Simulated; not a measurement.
Th24+, configuration [Kr] 4d10 4f14 5s2 5p4.

All-electron calculation, scalar-relativistic Kohn-Sham, r2SCAN, spin-polarised, spherical densities, finite nucleus; open shells are filled with parallel spins first (spin-orbit coupling, left out, can overturn this in heavy ions); meta-GGA in the generalised Kohn-Sham scheme; Fermi nuclear charge, rms radius 5.7848 fm. Program: a radial shooting solver on a logarithmic mesh with Libxc functionals.

Energy parts (eV):
total: -713251.07
kinetic: 831471.98
electron-nucleus: -1759534.44
Hartree: 226550.52
exchange-correlation: -11739.13

Orbitals (lengths in bohr, moments of r in powers of bohr; r(90%) holds 90 % of the orbital's charge):
orbital	occ.	eigenvalue (eV)	<r^4>	r(90%)
1s up	1	-110634.7	2.204e-07	0.0261
1s down	1	-110633.7	2.203e-07	0.0261
2s up	1	-21033.22	0.00003046	0.0924
2s down	1	-21033.01	0.00003046	0.0924
2p up	3	-17707.01	0.00002714	0.0897
2p down	3	-17706.45	0.00002714	0.0897
3s up	1	-5716.179	0.001071	0.224
3s down	1	-5715.858	0.001071	0.224
3p up	3	-4783.290	0.001258	0.234
3p down	3	-4782.867	0.001257	0.234
3d up	5	-3944.015	0.0009690	0.220
3d down	5	-3943.541	0.0009689	0.220
4s up	1	-1863.052	0.02154	0.472
4s down	1	-1862.183	0.02152	0.472
4p up	3	-1554.974	0.02922	0.510
4p down	3	-1554.146	0.02912	0.510
4d up	5	-1233.791	0.03617	0.540
4d down	5	-1232.824	0.03593	0.540
4f up	7	-891.2234	0.03977	0.556
4f down	7	-890.1290	0.03927	0.554
5s up	1	-806.7628	0.3123	0.916
5s down	1	-800.2325	0.3106	0.915
5p up	3	-700.2356	0.4367	0.997
5p down	1	-693.6349	0.4383	0.998

The highest occupied level is 5p down at -693.63 eV. For comparison, the ionisation energy in NIST's Atomic Spectra Database is 720 eV (theoretical). In exact Kohn-Sham theory the highest level is minus the ionisation energy, but local and semilocal functionals leave it too shallow, through self-interaction and a potential that decays too fast; potentials with the right tail come closer. The spin density at the nucleus is -41.75 e/bohr^3 (1s -26.46, 2s 12.14, 3s 19.44, 4s 22.65, 5s -69.52). Spin moment in Bohr magnetons: 2. The density falls to 0.001 e/bohr^3 at r = 1.57 bohr. The electron density at the nucleus is 5.726e+06 e/bohr^3 (large components only).

Time and hardware: the calculation behind this took 0.17 s (wall time) on one thread (processor not recorded).
